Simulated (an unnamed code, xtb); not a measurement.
One start, two levels: Si7, start arrangement: pentagonal bipyramid.

```xyz
7

Si    -0.1022     1.4252    -1.3082
Si    -1.7812     0.7579     0.0783
Si    -0.9986    -0.9568     1.3566
Si     1.1640    -1.3492     0.7601
Si     1.7180     0.1230    -0.8869
Si     0.3730     0.7906     0.8322
Si    -0.3730    -0.7906    -0.8322
```
Charge 0, spin multiplicity 1.

With GFN2-xTB as run in xtb 6.7.1 the first stationary point (saddle of order 9, 241i, 241i, 212i, 212i cm⁻¹; D5h, probably held by the symmetry of the start) lies 55.6 kcal/mol below the start; after following the imaginary mode down by a further 85.0 kcal/mol, the atoms rearrange to a network that is planar, 7 bonds (7 Si with 2 neighbours); point group C2v.

Problem. What does B3LYP (VWN5)-D3(BJ)/def2-TZVP, restricted in the unnamed code give from the same start?

Solution. A different structure: the first stationary point (minimum) lies 48.0 kcal/mol below the start; the network of the start is kept, and the end is three-dimensional, 16 bonds (5 Si with 4 neighbours, 2 Si with 6 neighbours); point group D5h.
Distances (Å): Si1–Si2 2.533, Si1–Si5 2.533, Si1–Si6 2.511, Si1–Si7 2.511, Si2–Si3 2.533, Si2–Si6 2.511, Si2–Si7 2.511, Si3–Si4 2.533, Si3–Si6 2.511, Si3–Si7 2.511, Si4–Si5 2.533, Si4–Si6 2.511, Si4–Si7 2.511, Si5–Si6 2.511 (the first ones only); angles (°): Si2–Si1–Si5 108.0, Si2–Si1–Si6 59.7, Si2–Si1–Si7 59.7, Si5–Si1–Si6 59.7, Si5–Si1–Si7 59.7, Si6–Si1–Si7 61.7, Si1–Si2–Si3 108.0, Si1–Si2–Si6 59.7, Si1–Si2–Si7 59.7, Si3–Si2–Si6 59.7, Si3–Si2–Si7 59.7, Si6–Si2–Si7 61.7, Si2–Si3–Si4 108.0, Si2–Si3–Si6 59.7 (the first ones only). The multiplicity was held at 1; other spin states were not compared, and one may lie lower. Bonds are judged by distance (1.2 times the sum of covalent radii, 1.32 for bridging hydrogen, 1.5 where pieces are held stiffly; atoms across a flat four-ring of two O, N, S or halogen bridges, and doubly bridged s-block atoms, are not joined).
